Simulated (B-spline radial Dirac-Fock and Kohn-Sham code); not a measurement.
Radiative decay of the 1s hole in Ac³⁺

System: actinium as Ac³⁺, [Xe] 4f14 5d10 6s2 6p6, inside a Watson sphere of charge -3 and radius 2 Å (a model of the Madelung potential; inside it an electron's potential energy is raised by 21.6 eV).

The run's input, task.json:

```json
{"items": [{
  "Z": 89,
  "q": 3,
  "cfg": [[1, 0, 2], [2, 0, 2], [2, 1, 6], [3, 0, 2], [3, 1, 6], [3, 2, 10], [4, 0, 2], [4, 1, 6], [4, 2, 10], [4, 3, 14], [5, 0, 2], [5, 1, 6], [5, 2, 10], [6, 0, 2], [6, 1, 6]],
  "A": 227,
  "rrms": 5.6697,
  "watson": [-3, 2.0],
  "do": ["binding", "quiet", "decay"],
  "holes": ["K", "L1", "L2", "L3", "M1", "M2", "M3", "M4", "M5", "N1", "N2", "N3", "N4", "N5", "N6", "N7"]
}]}
```

Launch: `python xray_run.py task.json out`

These are calculated numbers from a radial atomic solver; the model is one-electron (LDA, Dirac) transition rates at Dirac-Fock energies.

```
        line  multipole  energy (eV)  width (meV)  share (%)
        K-L1         M1      86899.4         71.2     0.0896
  Kα2 (K-L2)         E1      87669.6        23600       29.7
  Kα1 (K-L3)         E1      90881.4        38400       48.3
        K-M1         M1     101742.4         22.7     0.0286
  Kβ3 (K-M2)         E1     102089.0         4330       5.44
  Kβ1 (K-M3)         E1     102829.2         8510       10.7
Kβ5'' (K-M4)         E2     103380.1          143      0.180
 Kβ5' (K-M5)         E2     103530.6          167      0.210
Kβ2'' (K-N2)         E1     105630.6         1070       1.34
 Kβ2' (K-N3)         E1     105821.8         2160       2.72
        K-N4         E2     106071.0         40.9     0.0515
        K-N5         E2     106106.4         47.7     0.0600
        K-O2         E1     106533.7          246      0.309
        K-O3         E1     106576.2          494      0.621
        K-P2         E1     106731.2         45.2     0.0569
        K-P3         E1     106738.6         89.0      0.112
```

The listed lines hold 100.0 % of the radiative rate. The radiative width is 79.5 eV in the length form and 81.3 eV in the velocity form; the two differ because the transition energies are not eigenvalue differences of the potential that gave the orbitals. Kα2/Kα1 is 0.614 and Kβ/Kα is 0.280.
